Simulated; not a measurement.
An input meant for TiCp2(OMe) (C11H13OTi) (charge 0, doublet; scaled by 1.05).

```yaml
crystal:
  periodic: [false, false, false]
  atoms:
    - {symbol: Ti, position_ang: [0.012684, -0.004192, -0.138464]}
    - {symbol: C, position_ang: [0.560020, 0.518958, 2.258023]}
    - {symbol: C, position_ang: [-0.021726, -0.848766, 2.228534]}
    - {symbol: C, position_ang: [-1.428614, -0.747817, 1.741484]}
    - {symbol: C, position_ang: [-1.717397, 0.696613, 1.497462]}
    - {symbol: C, position_ang: [-0.480187, 1.480323, 1.788507]}
    - {symbol: H, position_ang: [1.639239, 0.784305, 2.535502]}
    - {symbol: H, position_ang: [0.531466, -1.819952, 2.479452]}
    - {symbol: H, position_ang: [-2.163379, -1.616614, 1.610982]}
    - {symbol: H, position_ang: [-2.711450, 1.128085, 1.131179]}
    - {symbol: H, position_ang: [-0.362143, 2.616213, 1.702148]}
    - {symbol: C, position_ang: [0.180240, -0.073802, -2.612428]}
    - {symbol: C, position_ang: [-0.051345, 1.349332, -2.233712]}
    - {symbol: C, position_ang: [-1.426307, 1.446598, -1.657227]}
    - {symbol: C, position_ang: [-2.027146, 0.087446, -1.660525]}
    - {symbol: C, position_ang: [-1.027650, -0.863257, -2.234600]}
    - {symbol: H, position_ang: [1.155785, -0.503514, -3.026182]}
    - {symbol: H, position_ang: [0.684589, 2.215328, -2.376257]}
    - {symbol: H, position_ang: [-1.918040, 2.399751, -1.255226]}
    - {symbol: H, position_ang: [-3.063700, -0.191926, -1.261651]}
    - {symbol: H, position_ang: [-1.173953, -1.989456, -2.383478]}
    - {symbol: O, position_ang: [1.787203, -0.724383, -0.249332]}
    - {symbol: C, position_ang: [2.986529, -1.223461, 0.392582]}
    - {symbol: H, position_ang: [2.893744, -1.261388, 1.555199]}
    - {symbol: H, position_ang: [3.904129, -0.555081, 0.139201]}
    - {symbol: H, position_ang: [3.237410, -2.299351, 0.028829]}
basis:
  gaussian: {orbitals: aug-cc-pVDZ, fitting: {mean_field: def2-universal-jkfit}}
magnetization: {spin_polarized: true, initial_magnetization: 7}
hamiltonian: {xc: {name: B3LYP}, dispersion: d3bjatm}
scf: {omitted_lower_state_checks: [starts]}
output: {forces: true}
```

```sh
$ dft run in.yaml --threads 2 --pin off --events-out ev --progress --plain --max-ram 32768MiB --backend cuda --devices 0, --max-vram 18GiB
```

Output, abridged:

```
Functional definition: B3LYP
1400 factors; integrals over basis functions are off by at most 2.9e-1 eV
mean field evaluation 1: about -36745.2634 eV, gradient 7.1e1 eV
mean field evaluation 2: about -36515.3059 eV, gradient 1.9e2 eV
mean field evaluation 4: about -36766.0606 eV, gradient 3.2e1 eV
mean field evaluation 8: about -36771.0699 eV, gradient 7.2e0 eV
mean field evaluation 16: about -36771.5363 eV, gradient 2.4e-1 eV
mean field evaluation 32: about -36771.5427 eV, gradient 3.3e-3 eV
mean field -36771.54268181 eV, -1351.3292689097 hartree, gradient 4.1e-7 eV, S^2 15.779196; 0 other end points of the search recorded, 0 dependent functions left out
reference -36771.54321960 eV, -1351.3292886731 hartree; 58, 51 occupied and 394, 401 virtual orbitals, 1400 factors
Total energy: -36773.02087094 eV, -1351.3835913582 hartree
Atom 0 at     0.012684    -0.004192    -0.138464 Å, force     1.227418    -0.279700    -0.648583 eV/Å
Atom 1 at     0.560020     0.518958     2.258023 Å, force     0.729458    -0.097318    -0.371880 eV/Å
Atom 2 at    -0.021726    -0.848766     2.228534 Å, force     2.214389    -0.482079     0.415110 eV/Å
Atom 3 at    -1.428614    -0.747817     1.741484 Å, force    -2.526626     1.153254    -0.471144 eV/Å
Atom 4 at    -1.717397     0.696613     1.497462 Å, force     0.136339     0.007507     0.298343 eV/Å
Atom 5 at    -0.480187     1.480323     1.788507 Å, force    -1.371855    -0.565220     0.246196 eV/Å
Atom 6 at     1.639239     0.784305     2.535502 Å, force    -1.841510    -0.405156    -0.431826 eV/Å
Atom 7 at     0.531466    -1.819952     2.479452 Å, force    -0.965898     1.642290    -0.311447 eV/Å
Atom 8 at    -2.163379    -1.616614     1.610982 Å, force     1.094262     1.473306     0.326478 eV/Å
Atom 9 at    -2.711450     1.128085     1.131179 Å, force     1.613148    -0.679416     0.672582 eV/Å
Atom 10 at    -0.362143     2.616213     1.702148 Å, force    -0.270554    -1.781526     0.200344 eV/Å
Atom 11 at     0.180240    -0.073802    -2.612428 Å, force    -0.184842    -0.278076     0.698657 eV/Å
Atom 12 at    -0.051345     1.349332    -2.233712 Å, force     1.704171    -0.789656    -0.437570 eV/Å
Atom 13 at    -1.426307     1.446598    -1.657227 Å, force    -1.777168     1.858058     0.588427 eV/Å
Atom 14 at    -2.027146     0.087446    -1.660525 Å, force    -1.831097    -0.589711     0.666887 eV/Å
Atom 15 at    -1.027650    -0.863257    -2.234600 Å, force     1.273212     0.134977    -0.397257 eV/Å
Atom 16 at     1.155785    -0.503514    -3.026182 Å, force    -1.597170     0.693532     0.538743 eV/Å
Atom 17 at     0.684589     2.215328    -2.376257 Å, force    -1.171785    -1.442556     0.074737 eV/Å
Atom 18 at    -1.918040     2.399751    -1.255226 Å, force     0.780473    -1.548600    -0.826444 eV/Å
Atom 19 at    -3.063700    -0.191926    -1.261651 Å, force     1.647382     0.455125    -0.868864 eV/Å
Atom 20 at    -1.173953    -1.989456    -2.383478 Å, force     0.275235     1.814687     0.115496 eV/Å
Atom 21 at     1.787203    -0.724383    -0.249332 Å, force     2.513638    -0.989290     0.896374 eV/Å
Atom 22 at     2.986529    -1.223461     0.392582 Å, force     0.088731    -0.011908    -0.165041 eV/Å
Atom 23 at     2.893744    -1.261388     1.555199 Å, force     0.027408     0.080157    -1.672946 eV/Å
Atom 24 at     3.904129    -0.555081     0.139201 Å, force    -1.333813    -0.847970     0.358562 eV/Å
Atom 25 at     3.237410    -2.299351     0.028829 Å, force    -0.452945     1.475289     0.506066 eV/Å
Dipole moment:    -0.156458     0.074615    -0.075857 e Å
Checks for a lower state left out: starts
```

In this input the spin is set far too high (7 unpaired electrons typed, 1 in the doublet as meant). Self-consistency was reached. The result belongs to that input, not to the species as meant.

B3LYP takes the VWN-RPA correlation.

Timing: the run behind this (26 atoms in its input) took 45 s (wall time) on one NVIDIA H100 GPU, with 2 threads of AMD EPYC 7R13. The host and GPU were shared, so the time is rough. The program was a development build.
